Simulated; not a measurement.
Correlation energies from several functionals, in hartree. Species: Ge3+ [Ar] 3d10 4s1; Fr4+ [Hg] 6p3; S14+ [He]. All-electron calculation, non-relativistic Kohn-Sham, PBE, spin-polarised, spherical densities, point nucleus. Program: a radial shooting solver on a logarithmic mesh with Libxc functionals. Every spin shell is full or empty, so the densities are truly spherical. Functionals are evaluated on that one density, not self-consistently.

[
 {"functional": "PW92", "Ge3+": "-2.7115", "Fr4+": "-8.8839", "S14+": "-0.22918"},
 {"functional": "VWN5", "Ge3+": "-2.7246", "Fr4+": "-8.9199", "S14+": "-0.23012"},
 {"functional": "PZ", "Ge3+": "-2.7070", "Fr4+": "-8.8909", "S14+": "-0.22960"},
 {"functional": "Chachiyo", "Ge3+": "-2.6722", "Fr4+": "-8.7901", "S14+": "-0.22716"},
 {"functional": "PBE", "Ge3+": "-1.4261", "Fr4+": "-5.2247", "S14+": "-0.048072"},
 {"functional": "AM05", "Ge3+": "-2.5032", "Fr4+": "-8.3879", "S14+": "-0.19973"},
 {"functional": "SCAN", "Ge3+": "-1.4309", "Fr4+": "-5.2518", "S14+": "-0.044754"},
 {"functional": "r2SCAN", "Ge3+": "-1.4399", "Fr4+": "-5.2707", "S14+": "-0.044754"},
 {"functional": "B95", "Ge3+": "-1.7253", "Fr4+": "-6.5364", "S14+": "-0.083928"}
]

Cost: 3 timed runs behind this needed 0.1 to 0.45 s of wall time each, on one thread (processor not recorded).
